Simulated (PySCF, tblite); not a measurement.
Compound: C6H9AsO2.
Bonds: C1–C2, C2–O3 (double), C2–C4, C4–As5, As5–C6, C6–C7, C7–O8 (double), C7–C9, As5–C9. Hydrogens: H10, H11, H12 on C1; H13, H14 on C4; H15, H16 on C6; H17, H18 on C9.

Jobs on this species (18 atoms, 94 electrons) with PySCF (density fitting) and tblite. Hardware of each: an Arm Neoverse N1 with one thread, on a shared host. The host was shared with other jobs, so the times are rough.

```json
{"level and settings": "PBE0/pcSseg-1", "work": "shieldings, ring-centre shieldings, charges and field gradients", "basis functions": "222", "SCF cycles": "?", "wall time": "?"}
{"level and settings": "GFN2-xTB", "work": "L-BFGS relaxation", "basis functions": "–", "SCF cycles": "–", "wall time": "–"}
{"level and settings": "GFN2-xTB", "work": "Hessian by finite differences", "basis functions": "–", "SCF cycles": "–", "wall time": "–"}
```

**Question.** Fill in the missing figures.

**Answer.** 
- PBE0/pcSseg-1; shieldings, ring-centre shieldings, charges and field gradients: 86 s, 13 SCF cycles
